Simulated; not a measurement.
CH$_{5}$AlBrF, closed shell: a trajectory.

Input (in.yaml):

```yaml
crystal:
  periodic: [false, false, false]
  atoms:
    - {symbol: Al, position_ang: [-0.559984, 0.616759, 0.142343]}
    - {symbol: Br, position_ang: [0.175265, 2.746357, 0.022314]}
    - {symbol: C, position_ang: [0.501708, -0.787307, 0.930545]}
    - {symbol: F, position_ang: [-2.141164, 0.370031, -0.256891]}
    - {symbol: H, position_ang: [0.235926, 0.355633, -2.052881]}
    - {symbol: H, position_ang: [-0.364722, -0.098828, -2.086290]}
    - {symbol: H, position_ang: [1.550912, -0.700860, 0.637551]}
    - {symbol: H, position_ang: [0.465099, -0.726252, 2.022283]}
    - {symbol: H, position_ang: [0.137060, -1.775633, 0.640925]}
basis:
  gaussian: {orbitals: def2-SVP}
hamiltonian: {xc: pbe0, dispersion: d4}
md: {n_steps: 30, timestep: -0.5, temperature: 300, ensemble: nvt_langevin, seed: 862, friction: 0.05, initial_velocities: maxwell_boltzmann}
```

Command:

```bash
dft run in.yaml --threads 4 --pin off --events-out ev --progress --plain --max-ram 9574MiB
```

Output of the program:

```
Error: invalid value for `md.timestep`: must be finite and > 0; got -0.5 fs
```

The run took about 0.05 s on 4 CPU threads of an AMD EPYC 9R45 (shared host).


The program refused the input. A timestep must be positive.